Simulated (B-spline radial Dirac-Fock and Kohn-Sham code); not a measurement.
**Kohn-Sham estimates against Dirac-Fock for the levels of Rn⁶⁹⁺**

System: Rn⁶⁹⁺, 1s2 2s2 2p6 3s2 3p5.

The density-functional columns are spherical, spin-unpolarised Dirac-Kohn-Sham results without Breit or QED terms: −ε is minus the orbital energy of the initial state and ΔSCF the difference of two total energies. The reference in the last column comes from Dirac-Fock ΔSCF + Breit + QED. All numbers are from a B-spline atomic structure program, in eV; a selection of levels is shown. The Kohn-Sham columns are given as differences from the reference. For the 1s level of heavy atoms much of the gap between ΔSCF and the reference is the Breit and QED part, -582.9 eV here; for other levels the error of the functional can be larger.

```
     level  LDA −ε − DF  LDA ΔSCF − DF  Dirac-Fock
    K (1s)       -176.0         +576.9    104324.0
   L1 (2s)       -203.8          -19.7     23763.1
L2 (2p1/2)       -137.7          +89.4     23096.5
   M1 (3s)        -84.6           -8.4      9404.2
 M2,3 (3p)        -58.3          +18.4      8656.8
```

Values without a named source are computed, but for edge energies of neutral atoms, which are taken from tables.
